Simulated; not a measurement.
Coulomb parameter of the 5d shell of the iridium ion Ir2+ in the model configuration [Xe] 4f14 5d6 6p1, as a second difference U = [E(n + 0.5) + E(n - 0.5) - 2 E(n)] / (0.5)^2 with all orbitals relaxed. "Bare": the charge of the atom changes with n. "Screened": the 6p shell takes up the change at fixed total charge, which measures U(5d,5d) + U(6p,6p) - 2 U(5d,6p). All-electron calculation, scalar-relativistic Kohn-Sham, PBE, spin-unpolarised, spherical densities, finite nucleus; Fermi nuclear charge, rms radius 5.4032 fm. Program: a radial shooting solver on a logarithmic mesh with Libxc functionals. Estimate both.

Answer. U(bare) = 12.082 eV, U(screened by 6p) = 2.213 eV, against the Slater integral F0(5d,5d) = 15.693 eV with frozen orbitals.

Timing: 5 timed runs behind this took 0.21 to 0.23 s of wall time each (median 0.22 s), on one thread (processor not recorded).
